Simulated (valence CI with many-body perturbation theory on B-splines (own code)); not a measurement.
**Lr XCVIII: calculated level list**

Calculated by configuration interaction combined with many-body perturbation theory (CI+MBPT): four valence electrons over a frozen Dirac-Fock core [He], radial functions for each j: 11 s, 11 p, 10 d, 8 f, 5 g, 2 h, with the one-electron correlation potential Σ1 (screened to all orders), the two-electron term Σ2, the three-electron term Σ3, Breit, model QED; selected single and double excitations, second order for the rest, scaled by the run's own slope (own B-spline code, finite nucleus).

No measured spectrum was set against this ion. As an estimate, large intervals hold to a few tenths of a per cent, small ones and those within an open d or f shell to about a per cent. Among the levels kept, up to 1200 cm⁻¹ of a level comes from second order outside the variational space, and about a tenth of that is noise between levels of different J, which matters for small intervals.

Levels 1 to 45 of 164, with energies above the lowest level, (2s^2 2p1/2^2) J=0. "Leading %" is the weight of the configuration and term that name the level; weights of strongly mixed levels are sums over their largest components and can fall short, so below about 35 % the name and the second component can differ from the true leading terms, or belong to a minority configuration. In the jj column 3d3/2^4 stands for four electrons in 3d with j = 3/2. Lifetimes count E1, E2, E3, M1 and M2 decay at the calculated energies, and are blank where another channel may lead or the interval is too uncertain; long ones can be off by a factor of two.

| No. | Configuration | Term | J | E (Ry) | Leading % | Second component | Lifetime | Leading jj |
| --- | --- | --- | --- | --- | --- | --- | --- | --- |
| 1 | 2s2 2p2 | 3P | 0 | 0.0 | 67 | 33 % 2s2 2p2 1S |  | 2s^2 2p1/2^2 (100 %) |
| 2 | 2s2 2p2 | 3P | 1 | 521.5 | 100 |  | 517 fs | 2s^2 2p1/2 2p3/2 (100 %) |
| 3 | 2s2 2p2 | 1D | 2 | 522.4 | 66 | 34 % 2s2 2p2 3P | 21.6 ps | 2s^2 2p1/2 2p3/2 (100 %) |
| 4 | 2s 2p3 | 3P° | 2 | 560.4 | 50 | 23 % 2s 2p3 5S° | 12.1 ps | 2s 2p1/2^2 2p3/2 (100 %) |
| 5 | 2s 2p3 | 1P° | 1 | 570.9 | 32 | 29 % 2s 2p3 3D° | 2.25 fs | 2s 2p1/2^2 2p3/2 (100 %) |
| 6 | 2s2 2p2 | 3P | 2 | 1050.0 | 66 | 34 % 2s2 2p2 1D | 160 fs | 2s^2 2p3/2^2 (99 %) |
| 7 | 2s2 2p2 | 1S | 0 | 1057.7 | 67 | 33 % 2s2 2p2 3P | 154 fs | 2s^2 2p3/2^2 (99 %) |
| 8 | 2s 2p3 | 5S° | 2 | 1079.7 | 51 | 46 % 2s 2p3 3D° | 8.95 fs | 2s 2p1/2 2p3/2^2 (100 %) |
| 9 | 2s 2p3 | 3D° | 3 | 1082.8 | 100 |  | 9.50 fs | 2s 2p1/2 2p3/2^2 (100 %) |
| 10 | 2s 2p3 | 3P° | 0 | 1092.3 | 100 |  | 2.93 fs | 2s 2p1/2 2p3/2^2 (100 %) |
| 11 | 2s 2p3 | 3S° | 1 | 1094.8 | 54 | 44 % 2s 2p3 3D° | 1.48 fs | 2s 2p1/2 2p3/2^2 (100 %) |
| 12 | 2s 2p3 | 1D° | 2 | 1094.8 | 74 | 21 % 2s 2p3 3D° | 1.50 fs | 2s 2p1/2 2p3/2^2 (100 %) |
| 13 | 2s 2p3 | 3P° | 1 | 1095.4 | 65 | 33 % 2s 2p3 1P° | 2.78 fs | 2s 2p1/2 2p3/2^2 (100 %) |
| 14 | 2p4 | 3P | 2 | 1136.0 | 67 | 33 % 2p4 1D | 1.53 fs | 2p1/2^2 2p3/2^2 (99 %) |
| 15 | 2p4 | 1S | 0 | 1143.8 | 66 | 34 % 2p4 3P | 1.47 fs | 2p1/2^2 2p3/2^2 (99 %) |
| 16 | 2s 2p3 | 3P° | 2 | 1615.8 | 50 | 21 % 2s 2p3 5S° | 2.99 fs | 2s 2p3/2^3 (100 %) |
| 17 | 2s 2p3 | 1P° | 1 | 1626.3 | 34 | 27 % 2s 2p3 3D° | 1.25 fs | 2s 2p3/2^3 (100 %) |
| 18 | 2p4 | 3P | 1 | 1661.5 | 100 |  | 994 as | 2p1/2 2p3/2^3 (100 %) |
| 19 | 2p4 | 1D | 2 | 1662.5 | 67 | 33 % 2p4 3P | 1.01 fs | 2p1/2 2p3/2^3 (100 %) |
| 20 | 2s2 2p 3s | 3P° | 0 | 1758.6 | 100 |  | 717 as | 2s^2 2p1/2 3s (100 %) |
| 21 | 2s2 2p 3s | 3P° | 1 | 1758.8 | 67 | 33 % 2s2 2p 3s 1P° | 624 as | 2s^2 2p1/2 3s (100 %) |
| 22 | 2s2 2p 3p | 3D | 1 | 1769.2 | 74 | 22 % 2s2 2p 3p 1P | 43.5 fs | 2s^2 2p1/2 3p1/2 (100 %) |
| 23 | 2s2 2p 3p | 3P | 0 | 1776.4 | 66 | 33 % 2s2 2p 3p 1S | 23.9 fs | 2s^2 2p1/2 3p1/2 (99 %) |
| 24 | 2s 2p2 3s | 5P | 1 | 1795.4 | 38 | 33 % 2s 2p2 3s 3S | 716 as | 2s 2p1/2^2 3s (100 %) |
| 25 | 2s 2p2 3s | 3P | 0 | 1800.6 | 66 | 32 % 2s 2p2 3s 1S | 752 as | 2s 2p1/2^2 3s (99 %) |
| 26 | 2s 2p2 3p | 3P° | 1 | 1807.3 | 33 | 19 % 2s 2p2 3p 5D° | 403 as | 2s 2p1/2^2 3p1/2 (100 %) |
| 27 | 2s 2p2 3p | 3P° | 0 | 1807.7 | 55 | 38 % 2s 2p2 3p 5D° | 35.9 fs | 2s 2p1/2^2 3p1/2 (100 %) |
| 28 | 2s2 2p 3p | 3D | 2 | 1926.3 | 51 | 33 % 2s2 2p 3p 1D | 12.9 fs | 2s^2 2p1/2 3p3/2 (100 %) |
| 29 | 2s2 2p 3p | 3P | 1 | 1926.5 | 50 | 30 % 2s2 2p 3p 3S | 14.6 fs | 2s^2 2p1/2 3p3/2 (100 %) |
| 30 | 2s2 2p 3d | 3F° | 2 | 1933.5 | 75 | 20 % 2s2 2p 3d 1D° | 940 as | 2s^2 2p1/2 3d3/2 (100 %) |
| 31 | 2s2 2p 3d | 3D° | 1 | 1935.6 | 50 | 33 % 2s2 2p 3d 1P° | 103 as | 2s^2 2p1/2 3d3/2 (100 %) |
| 32 | 2s 2p2 3p | 3P° | 2 | 1963.1 | 37 | 17 % 2s 2p2 3p 5P° | 3.47 fs | 2s 2p1/2^2 3p3/2 (96 %) |
| 33 | 2s 2p2 3p | 3D° | 1 | 1964.2 | 29 | 22 % 2s 2p2 3p 1P° | 696 as | 2s 2p1/2^2 3p3/2 (100 %) |
| 34 | 2s2 2p 3d | 3F° | 3 | 1969.0 | 45 | 33 % 2s2 2p 3d 1F° | 166 as | 2s^2 2p1/2 3d5/2 (100 %) |
| 35 | 2s2 2p 3d | 3P° | 2 | 1969.1 | 46 | 34 % 2s2 2p 3d 3D° | 170 as | 2s^2 2p1/2 3d5/2 (96 %) |
| 36 | 2s 2p2 3d | 3D | 1 | 1970.6 | 49 | 32 % 2s 2p2 3d 5F | 984 as | 2s 2p1/2^2 3d3/2 (100 %) |
| 37 | 2s 2p2 3d | 3D | 2 | 1970.9 | 30 | 16 % 2s 2p2 3d 3F | 866 as | 2s 2p1/2^2 3d3/2 (100 %) |
| 38 | 2s 2p2 3d | 3D | 3 | 2005.1 | 40 | 15 % 2s 2p2 3d 5D | 166 as | 2s 2p1/2^2 3d5/2 (100 %) |
| 39 | 2s 2p2 3d | 3D | 2 | 2006.8 | 27 | 23 % 2s 2p2 3d 3F | 165 as | 2s 2p1/2^2 3d5/2 (100 %) |
| 40 | 2p4 | 3P | 0 | 2195.4 | 66 | 34 % 2p4 1S | 747 as | 2p3/2^4 (100 %) |
| 41 | 2s2 2p 3s | 3P° | 2 | 2289.7 | 99 |  | 1.00 fs | 2s^2 2p3/2 3s (99 %) |
| 42 | 2s2 2p 3s | 1P° | 1 | 2290.8 | 66 | 33 % 2s2 2p 3s 3P° | 516 as | 2s^2 2p3/2 3s (99 %) |
| 43 | 2s2 2p 3p | 3D | 2 | 2303.1 | 48 | 33 % 2s2 2p 3p 1D | 20.2 fs | 2s^2 2p3/2 3p1/2 (98 %) |
| 44 | 2s2 2p 3p | 3P | 1 | 2303.1 | 49 | 28 % 2s2 2p 3p 3S | 18.6 fs | 2s^2 2p3/2 3p1/2 (97 %) |
| 45 | 2s 2p2 3s | 5P | 2 | 2315.4 | 83 | 8 % 2s 2p2 3s 3P | 1.19 fs | 2s 2p1/2 2p3/2 3s (99 %) |

The ionisation energy to 2s2 2p 2P°_1/2 of the next ion comes out as 41564 eV (NIST: 41600 ± 400 eV (theoretical)). All 164 levels together are meant to be complete up to 2641.5 Ry.

Time and hardware: the calculation behind this took 81 s of wall time on one thread of Intel Xeon Platinum 8488C (Sapphire Rapids). The host was shared with other jobs, which can slow a run.
